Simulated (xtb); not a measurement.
Here is a job for xtb.
```
$ xtb mol.xyz --gfn 2 --uhf 1 --opt vtight --json

# file mol.xyz
4

C     -0.03172707     0.08299876    -0.01978570
N      1.23730862    -0.28742311     0.01124520
H     -0.78191336    -0.75837759     0.00223020
H     -0.40804848     1.03003153    -0.04618656
```

Task: What does this run give for the dipole moment, total energy at the end of the optimisation?

Result: 
| Property | Value |
|---|---|
| dipole moment | 3.02 D |
| total energy at the end of the optimisation | -5.9571 Eh |
